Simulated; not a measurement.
Dynamic dipole polarisability and lines of the uranium ion U6+, [Rn]. Calculated with a radial shooting solver on a logarithmic mesh with Libxc functionals: scalar-relativistic Kohn-Sham, LB94 model potential, spin-unpolarised, spherical densities, finite nucleus; Fermi nuclear charge, rms radius of each element as measured or else 0.836 A^(1/3) + 0.57 fm. Time-dependent linear response with the Hartree and adiabatic LDA kernel, continuum included through the Sternheimer equations, no spin-orbit coupling, so fine structure and intercombination lines are absent. Lines are the poles of the dipole polarisability below minus the highest occupied eigenvalue, found on a grid refined at the orbital gaps; the lowest seven at most are given, and weak or close lines can be missed. The first line takes the name of the lowest orbital gap if no other gap lies below it; otherwise a line is named after a gap within 0.6 % of it, if that gap stands alone.

photon energy (eV),alpha (bohr^3)
0,5.028
4.623,5.101
13.869,5.787
23.115,8.098
32.361,25.88
41.607,-11.67
50.853,-2.992
60.099,22.90
69.345,-0.4773
78.591,-0.3986
87.837,0.5666

Lines (eV, oscillator strength): 34.603 (35.83 nm, 6p-6d), f = 2.86; 36.753 (33.73 nm, unassigned), f = 4.47; 58.668 (21.13 nm, unassigned), f = 0.147; 60.169 (20.61 nm, 6p-8s), f = 0.282; 70.759 (17.52 nm, 6p-8d), f = 0.00802; 71.515 (17.34 nm, unassigned), f = 0.0924; 75.452 (16.43 nm, 6s-7p), f = 0.0176. Higher lines, where found, are left out when the end of the mesh affects them. Those listed give 86 % of the static polarisability (sum of f/w^2). Orbital energy gaps for comparison: 6p-6d 29.600 eV; 6p-7s 36.035 eV; 6p-7d 58.008 eV; 6p-8s 60.099 eV; 6p-8d 70.571 eV.

The calculation behind this took 12 s on one thread (processor not recorded).
